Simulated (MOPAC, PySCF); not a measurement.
C10H9B, SMILES `Bc1cc2cccccc-2c1`, neutral singlet in the gas phase. 

Cartesian coordinates (Å):
SMILES: c1cccc2cc(B)cc-2c1
```xyz
20

B      3.7967     0.0823    -0.1723
C      2.2633     0.0491    -0.1029
C      1.4014     1.1756    -0.1162
C      0.0713     0.7473    -0.0375
C     -1.0528     1.5707    -0.0253
C     -2.3994     1.2149     0.0508
C     -2.9558    -0.0641     0.1343
C     -2.3393    -1.3177     0.1643
C     -0.9772    -1.6147     0.1174
C      0.1067    -0.7434     0.0293
C      1.4557    -1.1136    -0.0137
H      4.3840     1.1385    -0.2463
H      4.4333    -0.9473    -0.1538
H      1.7230     2.2158    -0.1781
H     -0.8437     2.6446    -0.0838
H     -3.1134     2.0429     0.0445
H     -4.0494    -0.0878     0.1842
H     -3.0132    -2.1758     0.2337
H     -0.7174    -2.6784     0.1546
H      1.8263    -2.1388     0.0168
```
Charge 0, multiplicity 1.

All levels are single points at this geometry (PBE0-D3(BJ)/def2-SVP); Pople sets use spherical d functions. Orbital energies aren't observables, and empty levels follow the basis.

HF/6-31G* in PySCF gives HOMO (eV) = -7.00.

Q: Estimate the HOMO (eV) from each of these levels: PBE0-D3(BJ)/def2-TZVP in PySCF; B3LYP/6-311+G** in PySCF; SVWN5/6-31G* in PySCF; AM1 in MOPAC; PM6 in MOPAC.

A: 
```csv
level,HOMO (eV)
PBE0-D3(BJ)/def2-TZVP in PySCF,-5.92
B3LYP/6-311+G** in PySCF,-5.76
SVWN5/6-31G* in PySCF,-5.04
AM1 in MOPAC,-8.01
PM6 in MOPAC,-8.16
```
